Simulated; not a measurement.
The numbers below are computed, except where a source is named.
All-electron atom: Lv in [Rn] 5f14 6d10 7s2 7p4 (a chosen configuration; the ground configuration is not known).

Level of theory: scalar-relativistic Kohn-Sham, PBE, spin-polarised, spherical densities, finite nucleus; open shells are filled with parallel spins first (spin-orbit coupling, left out, can overturn this in heavy ions); Fermi nuclear charge, rms radius 6.12 fm (estimated from 0.836 A^(1/3) + 0.57 fm) (a radial shooting solver on a logarithmic mesh with Libxc functionals).

Energy parts (hartree):
part                        energy
total                  -51645.1939
kinetic                 70715.0768
electron-nucleus      -139737.0391
Hartree                 18107.7194
exchange-correlation     -730.9510

Orbitals (lengths in bohr, moments of r in powers of bohr; <r^-3> diverges for s and p1/2; r(max) is where P^2 peaks; r(90%) holds 90 % of the orbital's charge):
orbital,occ.,eigenvalue (hartree),r(max),<1/r>,<r^-3>,r(90%)
1s up,1,-7790.744,0.004747,206.4,-,0.0176
1s down,1,-7790.744,0.004747,206.4,-,0.0176
2s up,1,-1615.627,0.03187,48.67,-,0.0611
2s down,1,-1615.627,0.03187,48.67,-,0.0611
2p up,3,-1180.226,0.03033,32.97,138300,0.0654
2p down,3,-1180.226,0.03033,32.97,138300,0.0654
3s up,1,-437.1274,0.09304,17.13,-,0.149
3s down,1,-437.1270,0.09304,17.13,-,0.149
3p up,3,-321.5876,0.1030,12.93,36990,0.168
3p down,3,-321.5873,0.1030,12.93,36990,0.168
3d up,5,-256.7151,0.08572,11.54,3062,0.160
3d down,5,-256.7148,0.08572,11.54,3062,0.160
4s up,1,-127.4387,0.2066,7.454,-,0.308
4s down,1,-127.4382,0.2066,7.454,-,0.308
4p up,3,-90.12367,0.2347,5.903,10910,0.352
4p down,3,-90.12315,0.2347,5.903,10910,0.352
4d up,5,-65.48784,0.2379,5.256,856.1,0.372
4d down,5,-65.48731,0.2379,5.256,856.1,0.372
4f up,7,-43.32223,0.1998,4.881,200.9,0.363
4f down,7,-43.32173,0.1998,4.881,200.9,0.363
5s up,1,-34.49741,0.4100,3.544,-,0.592
5s down,1,-34.49645,0.4100,3.544,-,0.592
5p up,3,-21.96363,0.4750,2.843,3205,0.696
5p down,3,-21.96276,0.4750,2.843,3205,0.696
5d up,5,-12.86007,0.5212,2.435,225.1,0.794
5d down,5,-12.85897,0.5212,2.435,225.1,0.794
5f up,7,-4.62309,0.5658,2.020,40.59,0.954
5f down,7,-4.62158,0.5658,2.020,40.60,0.954
6s up,1,-7.01649,0.7997,1.650,-,1.18
6s down,1,-7.01397,0.7997,1.650,-,1.18
6p up,3,-3.46687,0.9735,1.263,707.7,1.49
6p down,3,-3.46471,0.9737,1.263,707.8,1.48
6d up,5,-0.97143,1.215,0.9198,33.24,2.07
6d down,5,-0.96303,1.214,0.9250,33.63,2.05
7s up,1,-0.79942,1.742,0.6565,-,2.82
7s down,1,-0.77243,1.731,0.6643,-,2.79
7p up,3,-0.20767,2.505,0.4156,65.04,4.50
7p down,1,-0.16738,2.491,0.4114,64.49,4.64

The highest occupied level is 7p down at -4.555 eV. Spin moment in Bohr magnetons: 2. The density falls to 0.001 e/bohr^3 at r = 4.90 bohr. The spin density at the nucleus is -126.9 e/bohr^3 (1s -4.0, 2s 2.0, 3s 1.2, 4s 0.3, 5s 1.1, 6s 1.3, 7s -128.7).

Time and hardware: the run behind this took 0.5 s of wall time on one thread (processor not recorded).
